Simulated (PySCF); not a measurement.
PySCF input for dibromo(difluoro)methane (CBr2F2), SMILES FC(F)(Br)Br, ωB97X/def2-TZVP. Coordinates come from a PBE-D3(BJ)/def2-SVP optimisation.

```python
import numpy as np
from pyscf import gto, scf, dft, lo
from pyscf.data import radii
from pyscf.prop.polarizability import rks as pol

mol = gto.M(
    atom='''
    F     0.00000000    1.08443466   -1.45358904
    C     0.00000000   -0.00000000   -0.67616305
    F     0.00000000   -1.08443467   -1.45358903
    Br   -1.61921164    0.00000000    0.43173687
    Br    1.61921164    0.00000000    0.43173687
    ''',
    basis='def2-TZVP',
    charge=0,
    spin=0,
    symmetry=True,
    max_memory=1600,
    verbose=4,
)
mf = dft.RKS(mol, xc='wb97x').density_fit(auxbasis='def2-universal-jkfit')
mf.grids.level = 3
mf.conv_tol = 1e-10
mf.max_cycle = 100
mf.kernel()
mf.analyze()

# [left out here: the lines that compute and print the populations, bond orders and multipoles]
```

It prints:

```
PySCF version 2.14.0

[INPUT] verbose = 4
[INPUT] num. atoms = 5
[INPUT] num. electrons = 94
[INPUT] charge = 0
[INPUT] spin (= nelec alpha-beta = 2S) = 0
[INPUT] symmetry True subgroup None
[INPUT] Mole.unit = angstrom
[INPUT] Symbol           X                Y                Z      unit          X                Y                Z       unit  Magmom
[INPUT]  1 F      0.000000000000   1.084434660000  -1.453589040000 AA    0.000000000000   2.049284507386  -2.746885183269 Bohr   0.0
[INPUT]  2 C      0.000000000000   0.000000000000  -0.676163050000 AA    0.000000000000   0.000000000000  -1.277762980051 Bohr   0.0
[INPUT]  3 F      0.000000000000  -1.084434670000  -1.453589030000 AA    0.000000000000  -2.049284526283  -2.746885164372 Bohr   0.0
[INPUT]  4 Br    -1.619211640000   0.000000000000   0.431736870000 AA   -3.059866537308   0.000000000000   0.815864442177 Bohr   0.0
[INPUT]  5 Br     1.619211640000   0.000000000000   0.431736870000 AA    3.059866537308   0.000000000000   0.815864442177 Bohr   0.0

nuclear repulsion = 621.949732256561
point group symmetry = C2v
symmetry origin: [ 0.00000000e+00 -1.80931223e-09 -6.03104139e-10]
symmetry axis x: [1. 0. 0.]
symmetry axis y: [ 0.00000000e+00  1.00000000e+00 -1.01740394e-09]
symmetry axis z: [0.00000000e+00 1.01740394e-09 1.00000000e+00]
num. orbitals of irrep A1 = 67
num. orbitals of irrep A2 = 29
num. orbitals of irrep B1 = 49
num. orbitals of irrep B2 = 44
number of shells = 65
number of NR pGTOs = 344
number of NR cGTOs = 189
basis = def2-TZVP
ecp = {}


******** <class 'pyscf.df.df_jk.DFSymAdaptedRKS'> ********
method = DFSymAdaptedRKS
initial guess = minao
damping factor = 0
level_shift factor = 0
DIIS = <class 'pyscf.scf.diis.CDIIS'>
diis_start_cycle = 1
diis_space = 8
diis_damp = 0
SCF conv_tol = 1e-10
SCF conv_tol_grad = None
SCF max_cycles = 100
direct_scf = False
XC library pyscf.dft.libxc version 7.1.2
    S. Lehtola, C. Steigemann, M. J. T. Oliveira, and M. A. L. Marques,  SoftwareX 7, 1–5 (2018)
[...]
MO #124 (A1 #45), energy= 2.45800493380481 occ= 0
MO #125 (B2 #28), energy= 2.46755853907428 occ= 0
MO #126 (B1 #35), energy= 2.48136377181873 occ= 0
MO #127 (A1 #46), energy= 2.55964540320165 occ= 0
MO #128 (A2 #19), energy= 2.58685974193289 occ= 0
MO #129 (A1 #47), energy= 2.81036765077938 occ= 0
MO #130 (B1 #36), energy= 2.85960896349578 occ= 0
MO #131 (A2 #20), energy= 3.11256061024584 occ= 0
MO #132 (B1 #37), energy= 3.14176542473368 occ= 0
MO #133 (A1 #48), energy= 3.18691549369673 occ= 0
MO #134 (B2 #29), energy= 3.19293541830859 occ= 0
MO #135 (B2 #30), energy= 3.23699831108233 occ= 0
MO #136 (B1 #38), energy= 3.25203917630297 occ= 0
MO #137 (A1 #49), energy= 3.26229764873135 occ= 0
MO #138 (A2 #21), energy= 3.3071196164494 occ= 0
MO #139 (B2 #31), energy= 3.4577097336127 occ= 0
MO #140 (A1 #50), energy= 3.47807464507647 occ= 0
MO #141 (B1 #39), energy= 3.48096488406948 occ= 0
MO #142 (A1 #51), energy= 3.68083002285128 occ= 0
MO #143 (B1 #40), energy= 3.82389666925484 occ= 0
MO #144 (B2 #32), energy= 3.84433962432414 occ= 0
MO #145 (A2 #22), energy= 3.86786592114793 occ= 0
MO #146 (A1 #52), energy= 3.86875146553157 occ= 0
MO #147 (B2 #33), energy= 3.95551964843063 occ= 0
MO #148 (A1 #53), energy= 4.00122058147562 occ= 0
MO #149 (B2 #34), energy= 4.08958456652915 occ= 0
MO #150 (A1 #54), energy= 4.09651230589414 occ= 0
MO #151 (B1 #41), energy= 4.10217192091052 occ= 0
MO #152 (A2 #23), energy= 4.12438086631911 occ= 0
MO #153 (A2 #24), energy= 4.23786975154816 occ= 0
MO #154 (A1 #55), energy= 4.2561927633873 occ= 0
MO #155 (B1 #42), energy= 4.28265379752497 occ= 0
MO #156 (B2 #35), energy= 4.29326055903127 occ= 0
MO #157 (B1 #43), energy= 4.58866796733375 occ= 0
MO #158 (A1 #56), energy= 4.64019959015541 occ= 0
MO #159 (A1 #57), energy= 5.0632224424818 occ= 0
MO #160 (B2 #36), energy= 5.26715426029124 occ= 0
MO #161 (A2 #25), energy= 6.90900115796988 occ= 0
MO #162 (B2 #37), energy= 6.91303368931698 occ= 0
MO #163 (B1 #44), energy= 6.91460972357384 occ= 0
MO #164 (A1 #58), energy= 6.91508928217313 occ= 0
MO #165 (A2 #26), energy= 6.9185985819179 occ= 0
MO #166 (B2 #38), energy= 6.9483790224978 occ= 0
MO #167 (A1 #59), energy= 7.0037280607566 occ= 0
MO #168 (B1 #45), energy= 7.08390317225634 occ= 0
MO #169 (A1 #60), energy= 7.13298145649902 occ= 0
MO #170 (B1 #46), energy= 7.21303607078977 occ= 0
MO #171 (B2 #39), energy= 7.28861718470129 occ= 0
MO #172 (A2 #27), energy= 7.33403301150097 occ= 0
MO #173 (A1 #61), energy= 7.43428906403462 occ= 0
MO #174 (B1 #47), energy= 7.56911103676262 occ= 0
MO #175 (A1 #62), energy= 7.59103865743565 occ= 0
MO #176 (B2 #40), energy= 7.59155436174186 occ= 0
MO #177 (A2 #28), energy= 8.33452533904446 occ= 0
MO #178 (B2 #41), energy= 8.40590720275964 occ= 0
MO #179 (A1 #63), energy= 8.43030734751487 occ= 0
MO #180 (B1 #48), energy= 8.44755532852321 occ= 0
MO #181 (B2 #42), energy= 8.77813551151494 occ= 0
MO #182 (B1 #49), energy= 8.83040419641838 occ= 0
MO #183 (A2 #29), energy= 8.88642131057463 occ= 0
MO #184 (A1 #64), energy= 8.97416852114625 occ= 0
MO #185 (A1 #65), energy= 9.01998297377266 occ= 0
MO #186 (B2 #43), energy= 9.0421247892458 occ= 0
MO #187 (A1 #66), energy= 22.3714615384751 occ= 0
MO #188 (B2 #44), energy= 57.0217854160195 occ= 0
MO #189 (A1 #67), energy= 57.0506624762357 occ= 0
 ** Mulliken pop on meta-lowdin orthogonal AOs  **
 ** Mulliken pop  **
pop of  0 F 1s            1.99997
pop of  0 F 2s            1.83340
pop of  0 F 3s            0.00506
pop of  0 F 4s            0.00070
pop of  0 F 5s            0.00004
pop of  0 F 2px           1.92881
pop of  0 F 2py           1.66689
pop of  0 F 2pz           1.77969
pop of  0 F 3px           0.00328
pop of  0 F 3py           0.00262
pop of  0 F 3pz           0.00254
pop of  0 F 4px           0.00019
pop of  0 F 4py           0.00040
pop of  0 F 4pz           0.00028
pop of  0 F 3dxy          0.00117
pop of  0 F 3dyz          0.00390
pop of  0 F 3dz^2         0.00123
pop of  0 F 3dxz          0.00064
pop of  0 F 3dx2-y2       0.00220
pop of  0 F 4dxy          0.00014
pop of  0 F 4dyz          0.00047
pop of  0 F 4dz^2         0.00015
pop of  0 F 4dxz          0.00008
pop of  0 F 4dx2-y2       0.00026
pop of  0 F 4f-3          0.00007
pop of  0 F 4f-2          0.00006
pop of  0 F 4f-1          0.00011
pop of  0 F 4f+0          0.00006
pop of  0 F 4f+1          0.00001
pop of  0 F 4f+2          0.00015
pop of  0 F 4f+3          0.00004
pop of  1 C 1s            1.99994
pop of  1 C 2s            0.99699
pop of  1 C 3s            0.00995
pop of  1 C 4s            0.00231
pop of  1 C 5s            0.00027
pop of  1 C 2px           0.92431
pop of  1 C 2py           0.67632
pop of  1 C 2pz           0.81492
pop of  1 C 3px           0.00521
pop of  1 C 3py           0.01221
pop of  1 C 3pz           0.00915
pop of  1 C 4px           0.00261
pop of  1 C 4py           0.00118
pop of  1 C 4pz           0.00118
pop of  1 C 3dxy          0.00644
pop of  1 C 3dyz          0.00468
pop of  1 C 3dz^2         0.00617
pop of  1 C 3dxz          0.00907
pop of  1 C 3dx2-y2       0.00716
pop of  1 C 4dxy          0.00004
pop of  1 C 4dyz          0.00058
pop of  1 C 4dz^2         0.00024
pop of  1 C 4dxz          0.00037
pop of  1 C 4dx2-y2       0.00044
pop of  1 C 4f-3          0.00026
pop of  1 C 4f-2          0.00041
pop of  1 C 4f-1          0.00044
pop of  1 C 4f+0          0.00006
pop of  1 C 4f+1          0.00016
pop of  1 C 4f+2          0.00184
pop of  1 C 4f+3          0.00025
pop of  2 F 1s            1.99997
pop of  2 F 2s            1.83340
pop of  2 F 3s            0.00506
pop of  2 F 4s            0.00070
pop of  2 F 5s            0.00004
pop of  2 F 2px           1.92881
pop of  2 F 2py           1.66689
pop of  2 F 2pz           1.77969
pop of  2 F 3px           0.00328
pop of  2 F 3py           0.00262
pop of  2 F 3pz           0.00254
pop of  2 F 4px           0.00019
pop of  2 F 4py           0.00040
pop of  2 F 4pz           0.00028
pop of  2 F 3dxy          0.00117
pop of  2 F 3dyz          0.00390
pop of  2 F 3dz^2         0.00123
pop of  2 F 3dxz          0.00064
pop of  2 F 3dx2-y2       0.00220
pop of  2 F 4dxy          0.00014
pop of  2 F 4dyz          0.00047
pop of  2 F 4dz^2         0.00015
pop of  2 F 4dxz          0.00008
pop of  2 F 4dx2-y2       0.00026
pop of  2 F 4f-3          0.00007
pop of  2 F 4f-2          0.00006
pop of  2 F 4f-1          0.00011
pop of  2 F 4f+0          0.00006
pop of  2 F 4f+1          0.00001
pop of  2 F 4f+2          0.00015
pop of  2 F 4f+3          0.00004
pop of  3 Br 1s           1.99997
pop of  3 Br 2s           1.99929
pop of  3 Br 3s           1.99778
pop of  3 Br 4s           1.92875
pop of  3 Br 5s           0.00272
pop of  3 Br 6s           0.00180
pop of  3 Br 2px          1.99998
pop of  3 Br 2py          1.99998
pop of  3 Br 2pz          1.99998
pop of  3 Br 3px          1.99967
pop of  3 Br 3py          1.99980
pop of  3 Br 3pz          1.99975
pop of  3 Br 4px          1.38250
pop of  3 Br 4py          1.96598
pop of  3 Br 4pz          1.71510
pop of  3 Br 5px          0.00398
pop of  3 Br 5py          0.00132
pop of  3 Br 5pz          0.00340
pop of  3 Br 6px          0.00029
pop of  3 Br 6py          0.00016
pop of  3 Br 6pz          0.00021
pop of  3 Br 3dxy         1.99993
pop of  3 Br 3dyz         1.99993
pop of  3 Br 3dz^2        1.99993
pop of  3 Br 3dxz         1.99991
pop of  3 Br 3dx2-y2      1.99992
pop of  3 Br 4dxy         0.00136
pop of  3 Br 4dyz         0.00072
pop of  3 Br 4dz^2        0.00103
pop of  3 Br 4dxz         0.00539
pop of  3 Br 4dx2-y2      0.00358
pop of  3 Br 5dxy         0.00049
pop of  3 Br 5dyz         0.00033
pop of  3 Br 5dz^2        0.00043
pop of  3 Br 5dxz         0.00017
pop of  3 Br 5dx2-y2      0.00016
pop of  3 Br 6dxy         0.00003
pop of  3 Br 6dyz         0.00002
pop of  3 Br 6dz^2        0.00003
pop of  3 Br 6dxz         0.00005
pop of  3 Br 6dx2-y2      0.00003
pop of  3 Br 4f-3         0.00021
pop of  3 Br 4f-2         0.00023
pop of  3 Br 4f-1         0.00003
pop of  3 Br 4f+0         0.00021
pop of  3 Br 4f+1         0.00041
pop of  3 Br 4f+2         0.00059
pop of  3 Br 4f+3         0.00030
pop of  4 Br 1s           1.99997
pop of  4 Br 2s           1.99929
pop of  4 Br 3s           1.99778
pop of  4 Br 4s           1.92875
pop of  4 Br 5s           0.00272
pop of  4 Br 6s           0.00180
pop of  4 Br 2px          1.99998
pop of  4 Br 2py          1.99998
pop of  4 Br 2pz          1.99998
pop of  4 Br 3px          1.99967
pop of  4 Br 3py          1.99980
pop of  4 Br 3pz          1.99975
pop of  4 Br 4px          1.38250
pop of  4 Br 4py          1.96598
pop of  4 Br 4pz          1.71510
pop of  4 Br 5px          0.00398
pop of  4 Br 5py          0.00132
pop of  4 Br 5pz          0.00340
pop of  4 Br 6px          0.00029
pop of  4 Br 6py          0.00016
pop of  4 Br 6pz          0.00021
pop of  4 Br 3dxy         1.99993
pop of  4 Br 3dyz         1.99993
pop of  4 Br 3dz^2        1.99993
pop of  4 Br 3dxz         1.99991
pop of  4 Br 3dx2-y2      1.99992
pop of  4 Br 4dxy         0.00136
pop of  4 Br 4dyz         0.00072
pop of  4 Br 4dz^2        0.00103
pop of  4 Br 4dxz         0.00539
pop of  4 Br 4dx2-y2      0.00358
pop of  4 Br 5dxy         0.00049
pop of  4 Br 5dyz         0.00033
pop of  4 Br 5dz^2        0.00043
pop of  4 Br 5dxz         0.00017
pop of  4 Br 5dx2-y2      0.00016
pop of  4 Br 6dxy         0.00003
pop of  4 Br 6dyz         0.00002
pop of  4 Br 6dz^2        0.00003
pop of  4 Br 6dxz         0.00005
pop of  4 Br 6dx2-y2      0.00003
pop of  4 Br 4f-3         0.00021
pop of  4 Br 4f-2         0.00023
pop of  4 Br 4f-1         0.00003
pop of  4 Br 4f+0         0.00021
pop of  4 Br 4f+1         0.00041
pop of  4 Br 4f+2         0.00059
pop of  4 Br 4f+3         0.00030
 [note: PySCF takes these on meta-Lowdin orbitals]
 ** Mulliken atomic charges  **
charge of    0F =     -0.23460
charge of    1C =      0.50486
charge of    2F =     -0.23460
charge of    3Br =     -0.01783
charge of    4Br =     -0.01783
Dipole moment(X, Y, Z, Debye):  0.00000,  0.00000,  0.45968
Mulliken charges [-1.202e-01  2.404e-01 -1.202e-01  1.000e-04  1.000e-04] spin [0. 0. 0. 0. 0.]
lowdin charges [ 0.2031 -1.0099  0.2031  0.3018  0.3018] spin [0. 0. 0. 0. 0.]
meta_lowdin charges [-0.2346  0.5049 -0.2346 -0.0178 -0.0178] spin [0. 0. 0. 0. 0.]
IAO charges [-0.2487  0.4655 -0.2487  0.0159  0.0159] spin [0. 0. 0. 0. 0.]
bond order F1-C2: Mayer 1.140, Wiberg (Lowdin) 1.826
bond order C2-F3: Mayer 1.140, Wiberg (Lowdin) 1.826
bond order C2-Br4: Mayer 1.133, Wiberg (Lowdin) 1.559
bond order C2-Br5: Mayer 1.133, Wiberg (Lowdin) 1.559
bond order Br4-Br5: Mayer 0.037, Wiberg (Lowdin) 0.136
dipole / D [-0.      0.      0.4597] traceless quadrupole (Buckingham) / D A [[ 3.1065 -0.     -0.    ]
 [-0.     -2.4371  0.    ]
 [-0.      0.     -0.6694]]
ESP charges [ 0.0732 -0.3184  0.0732  0.086   0.086 ]
Isotropic polarizability 52.7397993782
Polarizability anisotropy 25.9271222499
```

The calculation finished and met its thresholds.
